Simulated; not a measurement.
Reactions of C₃H₅NO (`C=CC(N)=O`).

Program: an electronic-structure code. Geometries: PBE0-D4/def2-TZVP. ΔE: electronic, gas phase. CCSD(T)/CBS is the MP2 limit (def2-TZVPP, def2-QZVPP) plus CCSD(T) − MP2 in def2-TZVPP, frozen cores. This one scheme is used for every species, atoms too. Functionals use def2-TZVPP. Open shells (•) are unrestricted, without spin–orbit coupling. Spin–orbit coupling would lower the free atoms: a little for C, O. One conformer a species, not always the lowest.

```json
{"reaction": "`C=CC(N)=O` → `N=CC1CO1`", "PBE0-D4 (kcal/mol)": "39.7", "MP2/CBS(def2) (kcal/mol)": "40.2", "CCSD(T)/def2-SVP (kcal/mol)": "40.9", "PBE-D4 (kcal/mol)": "39.8"}
{"reaction": "`C=CC(N)=O` + `CCCCO` → `C=CC(=O)OCCCC` + NH₃", "PBE0-D4 (kcal/mol)": "-2.2", "MP2/CBS(def2) (kcal/mol)": "-3.7", "CCSD(T)/def2-SVP (kcal/mol)": "-5.0", "PBE-D4 (kcal/mol)": "-2.5"}
{"reaction": "`C=CC(N)=O` → `CC(=N)C=O`", "PBE0-D4 (kcal/mol)": "17.9", "MP2/CBS(def2) (kcal/mol)": "17.1", "CCSD(T)/def2-SVP (kcal/mol)": "12.1", "PBE-D4 (kcal/mol)": "17.1"}
{"reaction": "`C=CC(N)=O` → `C=C(O)C=N`", "PBE0-D4 (kcal/mol)": "17.4", "MP2/CBS(def2) (kcal/mol)": "17.1", "CCSD(T)/def2-SVP (kcal/mol)": "18.1", "PBE-D4 (kcal/mol)": "16.3"}
{"reaction": "`C=CC(N)=O` → 3 C• + 5 H• + N• + O•", "PBE0-D4 (kcal/mol)": "1026.0", "MP2/CBS(def2) (kcal/mol)": "1038.4", "CCSD(T)/def2-SVP (kcal/mol)": "965.2", "PBE-D4 (kcal/mol)": "1056.0"}
```

(1) Give the CCSD(T)/CBS values in the same order. (Estimate.)

Largest T1 diagnostic: 0.015, for `C=CC(N)=O`.

## Answers

(1) The calculation gave: 40.0, -4.0, 15.9, 16.3, 1014.0 kcal/mol.

Wall-clock times of runs on species here (4 to 21 atoms): PBE-D4/def2-TZVPP single point (7 runs), 1.1 to 9.5 s each on 2 to 5 threads, plus one NVIDIA H100 GPU for one of the runs; PBE0-D4/def2-TZVP vibrational analysis (6 runs), 7.5 s to 3.7 min each on 2 to 4 threads. They ran on various AMD EPYC, Arm Neoverse and Intel Xeon processors. The hosts and some GPUs were shared, and the program was a development build.
